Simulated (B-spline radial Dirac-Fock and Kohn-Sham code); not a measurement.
## How the binding energies of U³¹⁺ add up

System: U³¹⁺ in the configuration [Kr] 4d10 4f14 5s1; nuclear rms radius 5.8571 fm (A = 238).

These are calculated numbers from a radial finite-basis atomic code; the model is relaxed Dirac-Fock hole states (ΔSCF) with Breit and QED corrections and a finite nucleus. The model has no electron correlation. Energies are counted from the vacuum level. Not every subshell is listed.

All terms are in eV, carry their sign (relaxation lowers the binding energy) and add up to the binding energy; ⟨r⟩ is the mean radius of the orbital in the initial state.

```tsv
subshell	−ε (Koopmans)	relaxation	Breit	self-energy	vacuum polarisation	binding energy	⟨r⟩ (bohr)
K (1s)	117369.3	-87.82	-479.22	-341.43	85.16	116546.0	0.014
L1 (2s)	22846.7	-46.90	-59.71	-55.88	13.42	22697.7	0.057
L2 (2p1/2)	22040.5	-52.20	-98.69	-4.93	1.57	21886.3	0.046
L3 (2p3/2)	18205.3	-46.36	-52.87	-5.18	-0.39	18100.5	0.056
M1 (3s)	6505.8	-21.49	-12.22	-13.20	3.15	6462.0	0.147
M2 (3p1/2)	6140.2	-22.54	-20.37	-1.54	0.41	6096.2	0.138
M3 (3p3/2)	5244.6	-19.50	-10.34	-1.42	-0.12	5213.2	0.156
M4 (3d3/2)	4670.3	-22.87	-9.23	0.78	-0.13	4638.9	0.135
M5 (3d5/2)	4489.6	-21.86	-6.24	0.32	-0.12	4461.7	0.140
N2 (4p1/2)	2161.7	-4.98	-5.22	-0.39	0.11	2151.2	0.316
N3 (4p3/2)	1920.6	-3.82	-2.48	-0.36	-0.04	1913.9	0.349
N4 (4d3/2)	1655.1	-4.13	-1.96	0.20	-0.04	1649.2	0.344
N5 (4d5/2)	1609.8	-3.78	-1.22	0.09	-0.03	1604.8	0.354
N6 (4f5/2)	1262.0	-4.53	-0.51	0.17	-0.03	1257.1	0.337
N7 (4f7/2)	1250.1	-4.33	-0.17	0.13	-0.03	1245.7	0.342
O1 (5s)	1091.5	-0.45	-1.07	-1.14	0.27	1089.1	0.612
```

For the deepest level, K (1s), the Breit terms make up -0.411 % of the binding energy, QED -0.220 % and orbital relaxation -0.075 %.

Spin-orbit splittings: 2p 3785.8 eV, 3p 883.0 eV, 3d 177.2 eV, 4p 237.3 eV, 4d 44.35 eV, 4f 11.41 eV.

Going to the tabulated ground configuration of the next ion removes an electron from O1 (5s), computed at 1089.1 eV. NIST lists 1110 ± 60 eV as the ionisation energy of this species (theoretical), +20.89 eV from the computed value, within the stated uncertainty.
